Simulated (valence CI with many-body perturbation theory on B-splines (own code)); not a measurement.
Results of a calculation; reference values are marked as such.
## A CI+MBPT run for Mc LIII

Method: valence CI with perturbative core correlation (CI+MBPT): three valence electrons over a frozen Dirac-Fock core [Kr] 4d10 4f14, a basis of 11 s, 11 p, 9 d, 7 f, 5 g, 2 h, 1 i functions for each j, with the one-electron correlation potential Σ1 (screened to all orders), the two-electron term Σ2, the three-electron term Σ3, Breit, model QED; selected single and double excitations, second order for the rest (own B-spline code, finite nucleus).

Command, and the settings that its task file holds:

```sh
python run_cv.py task.json out
```

```
atom Mc  Z=115  mass_number=290  rms_radius_fm=6.1036
core [Kr] 4d10 4f14
valence 5s2 5p1
avg = 1
basis = L
breit = 1
cap = 40000
capref = 1200
cscale = 1
de = 0.0
dress = 0
eps = 2e-08
h = 0.27
hh = 1
l2 = 3
lcore = 6
maxit = 60
n2 = 5
natural = 1
nlev = 60
nno = [7, 7, 6, 5, 4, 2, 1]
nroot = 26
nsp = [4, 4, 3, 2, 1, 0, 0]
pt2 = 1
qed = 1
rpa = 1
s1 = 1
s2 = 1
s3 = 1
screen = 1
tol = 2e-05
```

Question: Roughly how long does this run take on one core of Arm Neoverse V1, and how much memory?

Answer: 78 s on 1 thread of Arm Neoverse V1, on a shared host, peak memory 0.64 GiB.

Log. The first blocks belong to the next ion, which gives the ionisation energy. Fields: 2J, parity (1 odd), roots, reference size, generating configurations, candidates as configurations/state functions, variational space P, stored matrix elements, Davidson steps; e2 is the range of second-order energies in hartree. The first line gives the box (bohr), its intervals, the orbitals and the steps of their self-consistent field. Window is the range of levels sought, series limit the energy at which the first omitted orbital would enter, core excitation an estimate of the first excitation out of the core, left out the lowest levels not solved, and shifts from estimates the range by which levels moved from their first estimate, all in cm⁻¹.

```
rmax 3.6 intervals 57 orbitals 81 references ['5s2 5p', '5s2 5d', '5s 5p2', '5s2 5f', '5s 5p 5d'] scf 2 t 1.6
2J=0 par=0 roots 2 ref 18 generators 2 cand 364/364 P 340/340 nnz 0 it 0
2J=0 par=0 roots 2 ref 18 generators 3 cand 42/42 P 369/369 nnz 0 it 0
   second order: generators 4 cand 13/13 e2 -0.00000 -0.00000
reference levels 683, estimated 10, window 3340700 1/cm; series limit 12226584, core excitation 4175875
2J=1 par=1 roots 1 ref 47 generators 1 cand 1018/1304 P 912/1330 nnz 0 it 3
2J=1 par=1 roots 1 ref 47 generators 3 cand 3153/4673 P 1140/1684 nnz 0 it 4
   second order: generators 4 cand 2925/4319 e2 -0.00001 -0.00001
2J=1 par=0 roots 2 ref 48 generators 2 cand 1644/2420 P 1701/2484 nnz 0 it 4
2J=1 par=0 roots 2 ref 48 generators 5 cand 3622/5552 P 2187/3215 nnz 1.9e+06 it 5
   second order: generators 9 cand 4250/6678 e2 -0.00001 -0.00000
2J=3 par=1 roots 2 ref 77 generators 4 cand 5591/12003 P 1648/3058 nnz 1.7e+06 it 3
2J=3 par=1 roots 2 ref 77 generators 5 cand 5020/10929 P 2268/4279 nnz 3.1e+06 it 4
   second order: generators 9 cand 4400/9708 e2 -0.00002 -0.00001
2J=3 par=0 roots 1 ref 79 generators 2 cand 3890/7721 P 1704/3351 nnz 1.9e+06 it 3
2J=3 par=0 roots 1 ref 79 generators 3 cand 3523/6948 P 2264/4530 nnz 3.5e+06 it 4
   second order: generators 6 cand 4415/9431 e2 -0.00001 -0.00001
2J=5 par=0 roots 1 ref 87 generators 2 cand 4499/10561 P 1777/3750 nnz 2.4e+06 it 4
2J=5 par=0 roots 1 ref 87 generators 4 cand 5409/12995 P 2380/5074 nnz 4.4e+06 it 4
   second order: generators 8 cand 6240/16163 e2 -0.00001 -0.00001
left out: unestimated 4983030, estimated 3667901, shifts from estimates 0 to 6
operators 6.9
```

The Davidson iterations converged.

No measured spectrum was set against this ion. As an estimate, large intervals hold to a few tenths of a per cent, small ones and those within an open d or f shell to about a per cent. The list stops below the first excitations out of the core. The start configuration was taken from a lighter ion of the sequence.

| Item | Value |
| --- | --- |
| Valence energy | -304.9067 hartree |
| Ionisation energy | 2633.8 eV |
| Reference configurations for the orbitals | 5s2 5p, 5s2 5d, 5s 5p2, 5s2 5f, 5s 5p 5d |
| Radial orbitals | 81 |
| Box radius | 3.556 bohr |
| Largest variational space | 5074 |
| Lowest levels | (5s^2 5p1/2) J=1/2 0, (5s 5p1/2^2) J=1/2 967460, (5s^2 5p3/2) J=3/2 2664200 cm⁻¹ |

Levels are named by their leading jj configuration (3d3/2^4 stands for four electrons in 3d with j = 3/2), which in mixed levels can hold well under half, so a name can repeat and another be missing.
